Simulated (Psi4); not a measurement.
Here is a job for Psi4.
```
memory 2 GB

molecule {
-1 1
C     1.35805982    0.02312035   -0.00323503
C     0.09892564    0.45870450   -0.01716080
H     2.08097321    0.91930036   -0.03769013
H    -0.29397552    1.52858289   -0.05609412
C    -1.06691089   -0.50759766    0.02066702
H    -0.69797393   -1.53441177    0.05804749
H    -1.71318980   -0.34673546    0.89954519
H    -1.71628136   -0.41209920   -0.86543564
}

set {
  basis 6-31g
}

energy('b3lyp')
print_variables()
```

**Question.** What does this run give for the nuclear repulsion energy, number of basis functions, total energy?

**Answer.** 
The nuclear repulsion energy comes out as 63.7980 Eh and the number of basis functions comes out as 37. The total energy is -117.181473 Ha.

A gas-phase anion may not be bound at this level; its values then depend on the basis.
